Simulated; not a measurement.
The francium ion Fr3+, 84 electrons, occupied as [Hg] 6p4 (the NIST ground configuration). All-electron calculation, Dirac Kohn-Sham, PBEsol, spin-unpolarised, spherical densities, finite nucleus; open shells are shared between the two j in proportion to 2j + 1; Fermi nuclear charge, rms radius 5.6951 fm. Program: a radial shooting solver on a logarithmic mesh with Libxc functionals.

Spin-orbit splittings of the eigenvalues, e(l+1/2) - e(l-1/2), with zeta = 2 splitting/(2l+1) and mean radii in bohr:

| shell | occ. | splitting (eV) | zeta (eV) | <r> j=l-1/2 | <r> j=l+1/2 |
|---|---|---|---|---|---|
| 2p | 6 | 2907 | 1938 | 0.05012 | 0.05967 |
| 3p | 6 | 659.6 | 439.7 | 0.1506 | 0.1679 |
| 3d | 10 | ? | ? | 0.1453 | 0.1505 |
| 4p | 6 | 167.0 | 111.3 | 0.3496 | 0.3851 |
| 4d | 10 | 31.08 | 12.43 | 0.3851 | 0.3961 |
| 4f | 14 | 7.623 | 2.178 | 0.3944 | 0.4001 |
| 5p | 6 | 35.92 | 23.94 | 0.7887 | 0.8712 |
| 5d | 10 | 5.013 | 2.005 | 1.013 | 1.044 |
| 6p | 4 | 5.545 | 3.697 | 1.923 | 2.132 |

Estimate the 3d splitting.

Answer. 137.5 eV (zeta = 55.01 eV).

Run time: the run behind this took 0.16 s on one thread (processor not recorded).
